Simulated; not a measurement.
The numbers below are computed, except where a source is named.
Neutral berkelium, configuration [Rn] 5f9 7s2. Code: a radial shooting solver on a logarithmic mesh with Libxc functionals. Model: scalar-relativistic Kohn-Sham, LDA (Slater exchange, Perdew-Wang correlation), spin-polarised, spherical densities, finite nucleus; open shells are filled with parallel spins first (spin-orbit coupling, left out, can overturn this in heavy ions); Fermi nuclear charge, rms radius 5.82 fm (estimated from 0.836 A^(1/3) + 0.57 fm); hard spherical wall at 15 bohr.

Unscreened Slater integrals over Kohn-Sham orbitals (hartree). They are taken over the spin-up orbitals. Empty in this configuration: 6d.

F0(7s,7s): 0.23214
F0(7s,5f): 0.29616
G3(7s,5f): 0.016422
F0(7s,6p): 0.28869
G1(7s,6p): 0.027199
F0(7s,6d): 0.24207
G2(7s,6d): 0.10414
F0(5f,5f): 0.74873
F2(5f,5f): 0.36454
F4(5f,5f): 0.23591
F6(5f,5f): 0.17249
F0(5f,6p): 0.60247
F2(5f,6p): 0.26540
G2(5f,6p): 0.17962
G4(5f,6p): 0.13083
F0(5f,6d): 0.34541
F2(5f,6d): 0.092090
F4(5f,6d): 0.045978
G1(5f,6d): 0.053967
G3(5f,6d): 0.037924
G5(5f,6d): 0.027869
F0(6p,6p): 0.53737
F2(6p,6p): 0.29200
F0(6p,6d): 0.33390
F2(6p,6d): 0.13142
G1(6p,6d): 0.13009
G3(6p,6d): 0.079986
F0(6d,6d): 0.25974
F2(6d,6d): 0.12537
F4(6d,6d): 0.079653

Derived for the open shells (J is the average intra-shell exchange parameter used in DFT+U). 5f: F4/F2 = 0.647, F6/F2 = 0.473, J = (286 F2 + 195 F4 + 250 F6)/6435 = 0.03005 hartree.

Run time: the calculation behind this took 0.37 s of wall time on one thread (processor not recorded).
